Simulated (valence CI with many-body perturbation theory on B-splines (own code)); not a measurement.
The numbers below are computed, except where a source is named.
**Sensitivity of CI+MBPT for No⁹⁶⁺**

Level of theory: relativistic CI+MBPT: four valence electrons over a frozen Dirac-Fock core [He], radial functions for each j: 6 s, 6 p, 5 d, 3 f, 1 g, with the one-electron correlation potential Σ1 (screened to all orders), the two-electron term Σ2, the three-electron term Σ3, Breit, model QED; selected single and double excitations, second order for the rest, scaled by the run's own slope (own B-spline code, finite nucleus).

The last digits are not significant, and no measured levels were compared; by estimate large intervals hold to a few tenths of a per cent, small ones and those within an open d or f shell to about a per cent.

The reference run has the lowest level (2s^2 2p1/2^2) J=0 and an ionisation energy of 40497.3 eV. Its largest variational space holds 7285 state functions.

Levels are named by their leading jj configuration (3d3/2^4 stands for four electrons in 3d with j = 3/2), which in mixed levels can hold well under half, so a name can repeat and another be missing. Letters in brackets count levels of one name in rising energy.

Changed runs:
A. averaging of valence orbitals over low configurations on → off
B. natural orbitals for correlation on → off; scale of Σ2 1 → 0.5
C. highest l in the core sums 6 → 4
D. start configuration 2s2 2p2 → 2s2 3p2 (bad on purpose)

Excitation energies of the reference run in eV, and shifts in cm⁻¹:

```
                     Level  Reference        A       B        C
    (2s^2 2p1/2 2p3/2) J=1       6740      -45  -15678      +16
    (2s^2 2p1/2 2p3/2) J=2       6754      -74  -15268      +16
    (2s 2p1/2^2 2p3/2) J=2       7263     +126  -10456      -11
    (2s 2p1/2^2 2p3/2) J=1       7405     +130   -5380      -11
        (2s^2 2p3/2^2) J=2      13572      -79  -24301      +31
        (2s^2 2p3/2^2) J=0      13675      -11  -21916      +31
(2s 2p1/2 2p3/2^2) J=2 [a]      13974      +64  -24907     +4.6
    (2s 2p1/2 2p3/2^2) J=3      14017      +40  -23595     +4.6
    (2s 2p1/2 2p3/2^2) J=0      14142     +107  -18564     +4.5
(2s 2p1/2 2p3/2^2) J=1 [a]      14176      +84  -18688     +4.6
(2s 2p1/2 2p3/2^2) J=2 [b]      14177      +42  -17736     +4.6
(2s 2p1/2 2p3/2^2) J=1 [b]      14185     +123  -18204     +4.5
    Ionisation energy (eV)    40497.3  -0.0064    -3.7  +0.0038
```

Run D: It gave no result: the start configuration must fill the lowest shells above the core. The program said: "3p is not the lowest shell of its kind above the core".

Run times: 3 of the runs behind this took 5.9 to 6.7 s of wall time each, on one thread of Intel Xeon Platinum 8375C (Ice Lake). The hosts were shared with other jobs.
